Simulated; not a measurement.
`C=N[CH](F)[GeH3]` + `F[SiH]1CN1` → `F[SiH]1C[N]1[GeH3]` + `C=NCF`  (ligand exchange at a Ge–C bond)

Calculated with an electronic-structure code (gas phase, PBE0-D4/def2-TZVP geometries, no zero-point term in ΔE). CCSD(T)/CBS adds triple-zeta CCSD(T) − MP2 to the extrapolated MP2 energy (def2 sets, frozen cores). For Ge outer-core shells are correlated without core-valence functions, which leaves a few kJ/mol of doubt a bond. Scalar relativity is left out up to krypton. One conformer a species, not always the lowest.

`C=N[CH](F)[GeH3]`:

Z-matrix (Å, degrees):
```
C
N 1 1.416
Ge 1 1.997 2 109.7
F 1 1.382 2 109.0 3 117.9
H 1 1.100 2 113.1 3 -123.6
C 2 1.261 1 119.2 3 90.9
H 3 1.532 1 108.9 2 54.2
H 3 1.538 1 107.3 2 -65.4
H 3 1.535 1 108.8 2 175.3
H 6 1.088 2 119.0 1 -177.6
H 6 1.098 2 123.7 1 2.3
```

`F[SiH]1CN1`:

Z-matrix (Å, degrees):
```
Si
C 1 1.818
N 1 1.674 2 51.1
F 1 1.594 2 118.8 3 109.6
H 1 1.471 2 129.4 3 -99.7
H 2 1.091 1 116.4 3 -106.3
H 2 1.088 1 126.3 3 99.7
H 3 1.005 1 139.6 2 114.0
```

`F[SiH]1C[N]1[GeH3]`:

Cartesian coordinates in Å:
```
F 2.215 -0.372 -1.828
Si 0.762 -0.782 -1.326
C -0.583 0.433 -1.193
N 0.115 -0.087 0.041
Ge -0.207 0.274 1.799
H 0.621 -2.220 -1.608
H -0.400 1.484 -1.419
H -1.635 0.162 -1.287
H 0.743 -0.605 2.625
H -1.678 -0.054 2.118
H 0.048 1.767 2.078
```

`C=NCF`:

Cartesian coordinates in Å:
```
C -1.145 0.463 0.420
N -0.495 0.097 -0.594
C 0.835 -0.358 -0.465
F 1.334 -0.363 0.829
H -2.169 0.808 0.282
H -0.739 0.452 1.434
H 1.486 0.286 -1.064
H 0.892 -1.384 -0.841
```

```tsv
species	MP2/CBS(def2) energy (Eh)
`C=N[CH](F)[GeH3]`	-2310.18992
`F[SiH]1CN1`	-484.00878
`F[SiH]1C[N]1[GeH3]`	-2561.31324
`C=NCF`	-232.91217
```

(1) Work out ΔE.

Largest T1 diagnostic among the species: 0.012.

Answers

(1) ΔE = (-2561.31324) + (-232.91217) − (-2310.18992) − (-484.00878) = -0.02671 Eh = -16.8 kcal/mol. CCSD(T)/CBS gives -16.1 kcal/mol.

From PBE to PBE0 (25 % exact exchange), in def2-TZVPP and without D4, ΔE moves by −1.6 kcal/mol. In def2-TZVPP, CCSD(T) changes the Hartree–Fock value by +4.2 kcal/mol (the triples alone add +0.4 kcal/mol) and MP2 changes it by +3.5 kcal/mol.

Wall times of runs on species here (8 to 11 atoms): PBE0-D4/def2-TZVPP single point (4 runs), 1.7 to 2.8 s each on 2 to 4 threads; PBE0-D4/def2-TZVP relaxation (4 runs), 16 to 31 s each on 2 to 4 threads; CCSD(T)/def2-TZVPP single point (4 runs), 43 s to 3 min each on 2 to 4 threads; PBE0-D4/def2-TZVP vibrational analysis (2 runs), 68 to 79 s each on 2 threads. They ran on various AMD EPYC, Arm Neoverse and Intel Xeon processors. The hosts were shared with other jobs. The program was a development build.
